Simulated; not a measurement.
CH₃BIN. Total charge 0; spin multiplicity 1. I takes the def2 core potential. The bonds changed during the relaxation, so this is another structure than the one it started from.

```xyz
7

B    -0.495    0.304   -0.783
C     0.158   -0.434    0.395
N     0.646   -0.993    1.278
I     0.365    2.365   -0.541
H    -0.119   -0.200   -1.805
H    -1.684    0.314   -0.615
H     1.129   -1.357    2.070
```

Task: What are the harmonic wavenumbers in cm⁻¹ at PBE0-D4/def2-TZVP (finite differences of forces, unscaled)? (An estimate is asked.)

Result: Computed: 107, 309, 356, 408, 420, 546, 676, 784, 906, 958, 1123, 2251, 2536, 2603, 3838.

Task: Is this a minimum?

Result: Yes, all 15 modes are real.

Task: Give the ideal-gas thermochemistry at 298.15 K and 1 bar (rigid rotor, harmonic oscillator; point group Cs, symmetry number 1).

Result: Zero-point energy 106.6 kJ/mol; H(298) − E = 123.3 kJ/mol; entropy 321.3 J/(mol·K), of which translation 172.7, rotation 110.7, vibration 37.9; G(298) − E = 27.5 kJ/mol.

Task: And at 400, 500, 600, 800 and 1000 K?

Result: 
```json
{"T (K)": "400", "H − E (kJ/mol)": "132.5", "S (J/mol/K)": "347.6", "G − E (kJ/mol)": "-6.6"}
{"T (K)": "500", "H − E (kJ/mol)": "142.5", "S (J/mol/K)": "369.9", "G − E (kJ/mol)": "-42.5"}
{"T (K)": "600", "H − E (kJ/mol)": "153.3", "S (J/mol/K)": "389.6", "G − E (kJ/mol)": "-80.4"}
{"T (K)": "800", "H − E (kJ/mol)": "176.6", "S (J/mol/K)": "423.0", "G − E (kJ/mol)": "-161.8"}
{"T (K)": "1000", "H − E (kJ/mol)": "201.6", "S (J/mol/K)": "450.9", "G − E (kJ/mol)": "-249.3"}
```

Wall times of runs on this molecule (7 atoms): PBE0-D4/def2-TZVP relaxation, 21 s; PBE0-D4/def2-TZVP vibrational analysis, 97 s. They ran on 2 threads of Arm Neoverse V2. The hosts were shared with other jobs. The program was a development build.
